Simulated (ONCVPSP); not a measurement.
**What the settings do to the ONCV potential of plutonium**

Base potential:

```
Element                 : plutonium (Pu)
Generator               : ONCVPSP 4.0.1
Type                    : optimised norm-conserving Vanderbilt (ONCV)
Functional              : PBE
Relativity              : scalar-relativistic
Frozen core             : [Xe] 4f14 5d10 6s2
Valence charge          : 14
Reference configuration : 5f6 6p6 7s2
Partial waves           : 7s: rc 3.70 bohr, ncon 4, nbas 8, qcut 1.5 1/bohr, 2 projectors, debl 3.9 Ha; 6p: rc 1.90 bohr, ncon 4, nbas 8, qcut 3.7 1/bohr, 1 projector; d scattering state at 0.23 Ha: rc 3.70 bohr, ncon 4, nbas 7, qcut 2.9 1/bohr, 2 projectors, debl 2 Ha; 5f: rc 1.20 bohr, ncon 4, nbas 8, qcut 10.1 1/bohr, 1 projector
Local potential         : polynomial inside 1.00 bohr (lpopt 3, dvloc0 0 Ha)
Core correction         : polynomial model core, fcfact 0.15
```

In the d channel the program set the typed energies aside and used -0.048, 1.952 Ha.

Cutoffs, loose and tight: the cutoffs (Ha) at which the residual kinetic energy of the hardest occupied pseudo-wave falls to 1 and 0.1 mHa per electron. They do not see the model core or the augmentation charge, which bear on the density cutoff. Test errors are all-electron minus pseudo excitation energies from the reference, over the configurations 5f6 6p6 7s1; 5f6 6p6 7s0; 5f5 6p6 7s0; 5f6 6p6 7s1.5. A dash means not determined; rows that change the core or the reference have their own tests. The largest error is taken over the tests solved by every variant that gives reliable tests at all: 5f6 6p6 7s0; 5f6 6p6 7s1; 5f6 6p6 7s1.5.

A true bound ghost makes a file unfit for plane-wave use even where its test errors are small: the radial tests pick states by their node count and pass the ghost by.

```csv
change,outcome,"cutoff, loose","cutoff, tight",bound ghosts,GHOST(+) flags above zero,largest test error (meV)
base,"generated, projector energies reset by the program",67 Ha,175 Ha,"s, p, d",s,-68
d: rc 3.52,"generated, projector energies reset by the program",67 Ha,175 Ha,"s, p, d",s,-68
p: rc 2.3,"generated, projector energies reset by the program",67 Ha,175 Ha,"s, p, d",s,-68
"all radii but the core radius scaled by about 1.20 (s 4.44, p 2.28, d 4.44, f 1.44 bohr); local potential polynomial inside 1.20 bohr (lpopt 3, dvloc0 0 Ha)","generated, projector energies reset by the program",45 Ha,53 Ha,s,d,4 of 4 tests not solved or not reliable
p: qcut 4.2,"generated, projector energies reset by the program",67 Ha,175 Ha,"s, p, d",s,-67
p: nbas 9,"generated, projector energies reset by the program",67 Ha,175 Ha,"s, p, d",s,-68
```

Problem. What comes out with this change to the base: local potential polynomial inside 1.15 bohr (lpopt 5, dvloc0 4 Ha)?

Solution. outcome: generated, projector energies reset by the program; cutoff, loose: 67 Ha; cutoff, tight: 175 Ha; bound ghosts: s, p; GHOST(+) flags above zero: d; largest test error (meV): -56.

Cost: 7 timed runs behind this took 4.1 to 4.2 s of wall time each (median 4.2 s), on one thread (processor not recorded).
